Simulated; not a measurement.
Reaction (ligand exchange at a Ga–C bond): `[OH][GaH][CH]=S` + HCl → `[OH][GaH][Cl]` + `C=S`

Isolated molecules relaxed with PBE0-D4/def2-TZVP; ΔE leaves out vibrations. CCSD(T)/CBS is the MP2 limit (def2-TZVPP, def2-QZVPP) plus CCSD(T) − MP2 in def2-TZVPP, frozen cores. This one scheme is used for every species. DFT in def2-TZVPP. B3LYP here is the variant with VWN-RPA as its local correlation; programs differ in this. HSE06 is defined as in plane-wave codes. For Ga outer-core shells are correlated without core-valence functions, which leaves a few kJ/mol of doubt a bond. Scalar relativity is left out up to krypton. Each species was taken in one conformer, which may not be the lowest.

`[OH][GaH][CH]=S`:

Z-matrix (Å, degrees):
```
Ga
C 1 1.972
O 1 1.788 2 113.0
H 1 1.558 2 125.4 3 179.9
S 2 1.612 1 120.8 3 -178.7
H 2 1.093 1 120.3 3 1.1
H 3 0.959 1 115.0 2 179.8
```

HCl:

```xyz
2

Cl    0.221   -0.442   -0.405
H    -0.221    0.442    0.405
```

`[OH][GaH][Cl]`:

```xyz
5

O    -1.264   -0.193   -0.486
Ga    0.221    0.398    0.279
Cl    1.915   -0.905    0.098
H    -1.162   -1.048   -0.911
H     0.289    1.748    1.019
```

`C=S`:

Z-matrix (Å, degrees):
```
C
S 1 1.599
H 1 1.090 2 122.2
H 1 1.090 2 122.2 3 -180.0
```

| level | ΔE (eV) |
| --- | --- |
| r2SCANh-D4 | -1.40 |
| HSE06-D4 | -1.35 |
| BHLYP-D4 | -1.42 |
| ωB97X-V | -1.38 |
| r2SCAN | -1.39 |
| B3LYP | -1.39 |
| r2SCANh | -1.41 |
| MP2/def2-SVP | -1.41 |

Problem. What does CCSD(T)/CBS give? (Best estimate.)

Solution. The calculation gave: -1.31 eV. The listed levels differ from it by -0.09, -0.04, -0.11, -0.07, -0.08, -0.08, -0.10, -0.10 eV.

Largest T1 diagnostic among the species: 0.016.

Leaving LDA and LC-ωPBE aside and taking each functional with its dispersion term where it has one, the values, not all of them listed here, spread over 0.14 eV, from BHLYP-D4 to revPBE-D4. LDA lies +0.06 eV from PBE without D4. From BLYP to BHLYP (50 % exact exchange), in def2-TZVPP and without D4, ΔE moves by −0.12 eV. In def2-TZVPP, CCSD(T) changes the Hartree–Fock value by +0.26 eV (the triples alone add +0.03 eV) and MP2 changes it by +0.24 eV.

CCSD(T)/CBS has its own doubt, a few kJ/mol and more with outer-core shells, so smaller differences from it don't rank the levels.

Wall-clock times of runs on species here (2 to 7 atoms): revPBE-D4/def2-TZVPP single point (4 runs), 0.2 to 2.8 s each; PBE0-D4/def2-TZVPP single point (4 runs), 0.2 to 3.7 s each; LC-wPBE/def2-TZVPP single point (2 runs), 0.75 to 3.3 s each; wB97X-V/def2-TZVPP single point (4 runs), 0.6 to 9 s each; CCSD(T)/def2-TZVPP single point (4 runs), 0.25 to 82 s each; PBE0-D4/def2-TZVP vibrational analysis (4 runs), 1.5 to 87 s each. They ran on 2 threads of Arm Neoverse V1 or Intel Xeon Platinum 8488C (where recorded). Some hosts were shared, so the times are rough. The program was a development build.
